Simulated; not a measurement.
`O=C([SiH3])S[SiH3]` and `O=C([SiH3])O[SiH3]` differ in one atom or group.

PBE0-D4/def2-TZVP geometries, multiplicity 1.

```json
{"property": "LUMO energy (PBE/def2-TZVPP) / eV", "`O=C([SiH3])S[SiH3]`": "-2.60"}
{"property": "HOMO energy (PBE/def2-TZVPP) / eV", "`O=C([SiH3])S[SiH3]`": "-6.11"}
{"property": "HOMO energy (ωB97M-V/def2-TZVPP) / eV", "`O=C([SiH3])S[SiH3]`": "-9.67"}
{"property": "LUMO energy (PBE0/def2-TZVPP) / eV", "`O=C([SiH3])S[SiH3]`": "-1.61"}
{"property": "LUMO energy (B3LYP/def2-TZVPP) / eV", "`O=C([SiH3])S[SiH3]`": "-1.81"}
{"property": "HOMO–LUMO gap (PBE/def2-TZVPP) / eV", "`O=C([SiH3])S[SiH3]`": "3.51"}
```

**Question.** Give the same properties after the change, and the shifts. (Estimate.)

**Answer.** The program gave:
| property | `O=C([SiH3])O[SiH3]` | shift |
| --- | --- | --- |
| LUMO energy (PBE/def2-TZVPP) / eV | -2.08 | 0.52 |
| HOMO energy (PBE/def2-TZVPP) / eV | -6.60 | -0.49 |
| HOMO energy (ωB97M-V/def2-TZVPP) / eV | -10.41 | -0.74 |
| LUMO energy (PBE0/def2-TZVPP) / eV | -1.02 | 0.59 |
| LUMO energy (B3LYP/def2-TZVPP) / eV | -1.26 | 0.55 |
| HOMO–LUMO gap (PBE/def2-TZVPP) / eV | 4.51 | 1.00 |

With PBE0 the HOMO falls by 0.61 eV and the LUMO rises by 0.59 eV, so the gap widens by about 1.20 eV. PBE moves the HOMO by -0.49 eV and ωB97M-V by -0.74 eV.

B3LYP here is the variant with VWN-RPA as its local correlation; programs differ in this.

Positive LUMOs are unbound, so they and the gaps depend on the basis.

Wall times of runs on species here (11 atoms): PBE0-D4/def2-TZVPP single point (2 runs), 3.4 to 4.2 s each; wB97M-V/def2-TZVPP single point (2 runs), 13 to 15 s each; PBE0-D4/def2-TZVP relaxation (2 runs), 30 to 39 s each. They ran on 4 threads of Arm Neoverse V1. The hosts were shared, so the times are rough. The program was a development build.
